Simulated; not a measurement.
Results at the PBE0-D4/def2-TZVP geometry: size of the dipole moment (B3LYP/def2-TZVPP) 1.94 D; size of the dipole moment (PBE/def2-TZVPP) 1.90 D; HOMO energy (PBE0/def2-TZVPP) -8.57 eV.

Each molecule was computed in one conformer, which needn't be the lowest.

Task: Which molecule gave them?
A. `[OH][AlH][SiH2]P`
B. `CCOBO`
C. `BC1[SiH2][Se]1`
D. `[GeH3][Al]1[CH2][SiH2]1`

Result: B. The others give `[GeH3][Al]1[CH2][SiH2]1`: 0.97, 1.02, -5.96; `[OH][AlH][SiH2]P`: 1.80, 1.71, -6.94; `BC1[SiH2][Se]1`: 1.63, 1.54, -6.83.

B3LYP here is the variant with VWN-RPA as its local correlation; programs differ in this.

Wall-clock time of a run on species here: PBE0-D4/def2-TZVP vibrational analysis, 3.2 min. It ran on 2 threads of Arm Neoverse V1. Shared host; development build.
